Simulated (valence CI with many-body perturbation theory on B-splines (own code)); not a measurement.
**E1 transitions of Fl¹⁰⁸⁺**

Level of theory: valence CI with perturbative core correlation (CI+MBPT): four valence electrons over a frozen Dirac-Fock core [He], radial functions for each j: 11 s, 11 p, 10 d, 8 f, 5 g, 2 h, with the one-electron correlation potential Σ1 (screened to all orders), the two-electron term Σ2, the three-electron term Σ3, Breit, model QED; selected single and double excitations, second order for the rest, scaled by the run's own slope (own B-spline code, finite nucleus).

No measured spectrum was set against this ion. As an estimate, large intervals hold to a few tenths of a per cent, small ones and those within an open d or f shell to about a per cent. Among the levels kept, up to 1900 cm⁻¹ of a level comes from second order outside the variational space, and about a tenth of that is noise between levels of different J, which matters for small intervals. The start configuration was taken from a lighter ion of the sequence.

Lines 151 to 200 of 580 in falling wavelength, among levels below 45712 eV, chosen from the strongest by gf and those to the six lowest levels. Wavelengths and rates use the calculated energies. Electric multipoles are in the length gauge, E1 and E2 with the static RPA response of the core. Weak lines are less certain than strong ones. Lines between different terms over intervals too small for the method are left out, as are lines whose strength nearly cancels. The highest levels of a list are the least certain.

Levels are named by their leading jj configuration (3d3/2^4 stands for four electrons in 3d with j = 3/2), which in mixed levels can hold well under half, so a name can repeat and another be missing. Letters in brackets count levels of one name in rising energy.

```
λ vac (nm)                           Upper                       Lower   A (s⁻¹)  log gf  Branch %
     2.096      (2s 2p1/2 2p3/2^2) J=2 [b]          (2s^2 2p3/2^2) J=2  2.45e+10   -2.09       0.0
     2.094             (2s 2p1/2^2 3s) J=0         (2s^2 2p1/2 3s) J=1  2.26e+10   -2.83       0.0
     2.079      (2s 2p1/2 2p3/2^2) J=1 [a]          (2s^2 2p3/2^2) J=2  2.98e+10   -2.24       0.0
     2.071      (2s 2p1/2 2p3/2^2) J=1 [b]          (2s^2 2p3/2^2) J=2  7.07e+09   -2.87       0.0
     2.062             (2p1/2 2p3/2^3) J=1            (2s 2p3/2^3) J=2  6.12e+10   -1.93       0.0
     2.037             (2p1/2 2p3/2^3) J=2            (2s 2p3/2^3) J=2  3.91e+10   -1.91       0.0
     1.831           (2p1/2^2 2p3/2^2) J=0  (2s 2p1/2 2p3/2^2) J=1 [b]  2.10e+11   -1.98       0.0
     1.824           (2p1/2^2 2p3/2^2) J=0  (2s 2p1/2 2p3/2^2) J=1 [a]  4.70e+10   -2.63       0.0
     1.804          (2s 2p1/2^2 2p3/2) J=1      (2s^2 2p1/2 2p3/2) J=2  9.05e+10   -1.88       0.0
     1.785          (2s 2p1/2^2 2p3/2) J=1      (2s^2 2p1/2 2p3/2) J=1  1.86e+10   -2.57       0.0
     1.632           (2p1/2^2 2p3/2^2) J=2      (2s 2p1/2 2p3/2^2) J=3  1.68e+11   -1.47       0.0
     1.565           (2p1/2^2 2p3/2^2) J=2  (2s 2p1/2 2p3/2^2) J=2 [a]  4.63e+10   -2.07       0.0
     1.482          (2s 2p1/2^2 3d5/2) J=3      (2s 2p1/2^2 3p3/2) J=2  1.92e+12   -0.35       0.0
     1.470          (2s 2p1/2^2 3d5/2) J=2      (2s 2p1/2^2 3p3/2) J=1  1.83e+12   -0.53       0.0
     1.463          (2s^2 2p1/2 3d5/2) J=2      (2s^2 2p1/2 3p3/2) J=1  1.87e+12   -0.52       0.0
     1.456          (2s^2 2p1/2 3d5/2) J=3      (2s^2 2p1/2 3p3/2) J=2  2.06e+12   -0.34       0.0
     1.456          (2s^2 2p1/2 3d5/2) J=2      (2s^2 2p1/2 3p3/2) J=2  2.22e+11   -1.45       0.0
     1.439          (2s 2p1/2^2 3d5/2) J=2      (2s 2p1/2^2 3p3/2) J=2  2.18e+11   -1.47       0.0
    0.8556          (2s^2 2p1/2 4d5/2) J=2         (2s 2p1/2^2 4s) J=1  1.72e+11   -2.02       0.0
    0.8032          (2s^2 2p1/2 4d3/2) J=1      (2s^2 2p1/2 4p1/2) J=0  2.58e+13   -0.12       0.4
    0.7966          (2s 2p1/2^2 4p3/2) J=1         (2s 2p1/2^2 4s) J=0  2.93e+13   -0.08       2.4
    0.7923          (2s 2p1/2^2 4d3/2) J=1      (2s 2p1/2^2 4p1/2) J=1  1.36e+13   -0.42       1.1
    0.7923          (2s 2p1/2^2 4d3/2) J=2      (2s 2p1/2^2 4p1/2) J=1  4.02e+13    0.28       3.1
    0.7913          (2s 2p1/2^2 4d3/2) J=1      (2s 2p1/2^2 4p1/2) J=0  2.70e+13   -0.12       2.3
    0.7896          (2s^2 2p1/2 4d3/2) J=2      (2s^2 2p1/2 4p1/2) J=1  4.06e+13    0.28       3.3
    0.7868          (2s^2 2p1/2 4p3/2) J=1         (2s^2 2p1/2 4s) J=1  1.52e+13   -0.37       6.1
    0.7861          (2s^2 2p1/2 4p3/2) J=2         (2s^2 2p1/2 4s) J=1  4.54e+13    0.32      17.6
    0.7855          (2s 2p1/2^2 4p3/2) J=2         (2s 2p1/2^2 4s) J=1  4.52e+13    0.32      18.6
    0.7853          (2s^2 2p1/2 4p3/2) J=1         (2s^2 2p1/2 4s) J=0  3.05e+13   -0.07      12.1
    0.7841          (2s^2 2p1/2 4d3/2) J=1      (2s^2 2p1/2 4p1/2) J=1  1.40e+13   -0.41       0.2
    0.7835          (2s 2p1/2^2 4p3/2) J=1         (2s 2p1/2^2 4s) J=1  1.54e+13   -0.37       1.2
    0.6662  (2s 2p1/2 2p3/2 3p1/2) J=2 [a]         (2s 2p1/2^2 4s) J=1  5.22e+10   -2.76       0.0
    0.6251          (2s 2p1/2^2 4p3/2) J=1      (2s^2 2p1/2 4p1/2) J=0  1.18e+11   -2.68       0.0
    0.6175  (2s 2p1/2 2p3/2 3p1/2) J=2 [b]         (2s 2p1/2^2 4s) J=1  2.83e+11   -2.09       0.0
    0.6063  (2s 2p1/2 2p3/2 3p1/2) J=2 [c]         (2s 2p1/2^2 4s) J=1  5.36e+10   -2.83       0.0
    0.5961          (2s^2 2p3/2 3p1/2) J=2         (2s^2 2p1/2 4s) J=1  1.35e+11   -2.45       0.1
    0.5753  (2s 2p1/2 2p3/2 3p1/2) J=1 [c]         (2s 2p1/2^2 4s) J=0  1.22e+11   -2.74       0.0
    0.5470     (2s 2p1/2 2p3/2 3s) J=1 [a]         (2s^2 2p1/2 4s) J=0  1.19e+11   -2.80       0.0
    0.5409     (2s 2p1/2 2p3/2 3s) J=2 [b]         (2s^2 2p1/2 4s) J=1  1.63e+11   -2.45       0.0
    0.3879          (2s^2 2p1/2 3p3/2) J=1      (2s 2p1/2^2 3p1/2) J=0  3.12e+11   -2.68       0.1
    0.3648          (2s^2 2p1/2 3d3/2) J=1         (2s 2p1/2^2 3s) J=0  3.05e+12   -1.74       0.0
    0.3546          (2s^2 2p1/2 3d3/2) J=1         (2s 2p1/2^2 3s) J=1  3.75e+11   -2.67       0.0
    0.3325          (2s^2 2p1/2 3d3/2) J=1      (2s^2 2p1/2 3p1/2) J=0  8.10e+13   -0.40       0.5
    0.3282          (2s 2p1/2^2 3p3/2) J=1         (2s 2p1/2^2 3s) J=0  1.15e+14   -0.25       7.8
    0.3259          (2s 2p1/2^2 3d3/2) J=1      (2s 2p1/2^2 3p1/2) J=0  9.05e+13   -0.36       5.6
    0.3250          (2s 2p1/2^2 3d3/2) J=2      (2s 2p1/2^2 3p1/2) J=1  1.36e+14    0.03       7.2
    0.3250          (2s 2p1/2^2 3d3/2) J=1      (2s 2p1/2^2 3p1/2) J=1  4.62e+13   -0.66       2.8
    0.3234          (2s^2 2p1/2 3d3/2) J=2      (2s^2 2p1/2 3p1/2) J=1  1.37e+14    0.03       8.2
    0.3217          (2s^2 2p1/2 3p3/2) J=2         (2s^2 2p1/2 3s) J=1  1.90e+14    0.17      81.5
    0.3214          (2s 2p1/2^2 3p3/2) J=2         (2s 2p1/2^2 3s) J=1  1.91e+14    0.17      82.5
```

Timing: the run behind this took 1.7 min on one thread of Arm Neoverse V2. The host was shared with other jobs.
